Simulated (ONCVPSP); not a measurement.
PW91 ONCV dataset for hafnium, scalar-relativistic all-electron reference.

| Quantity | Value |
| --- | --- |
| Element | Hf (Z = 72) |
| Generator | ONCVPSP 4.0.1 |
| Type | optimised norm-conserving Vanderbilt (ONCV) |
| Functional | PW91 |
| Relativity | scalar-relativistic |
| Frozen core | [Kr] 4d10 4f14 |
| Valence charge | 12 |
| Reference configuration | 5s2 5p6 5d2 6s2 |
| Partial waves | 5s+6s: rc 1.50 bohr, ncon 5, nbas 9, qcut 7.8 1/bohr, 2 projectors; 5p: rc 1.70 bohr, ncon 4, nbas 7, qcut 7.3 1/bohr, 3 projectors, debl 3.8 Ha; 5d: rc 1.50 bohr, ncon 4, nbas 8, qcut 7.5 1/bohr, local |
| Local potential | the d channel |
| Core correction | Teter function, fcfact 5.5, rcfact 1.15 |

(1) Does the generator finish with these settings?

## Answers

(1) No. ONCVPSP 4.0.1 stopped with "ERROR pspot: first pseudo wave function has node, program will stop": the optimised pseudo-wave of the first projector has a node, so the radial equation cannot be inverted for a potential. It happened in the s channel.

Run time: the ONCVPSP run behind this lasted 0.46 s of wall time on one thread (processor not recorded).
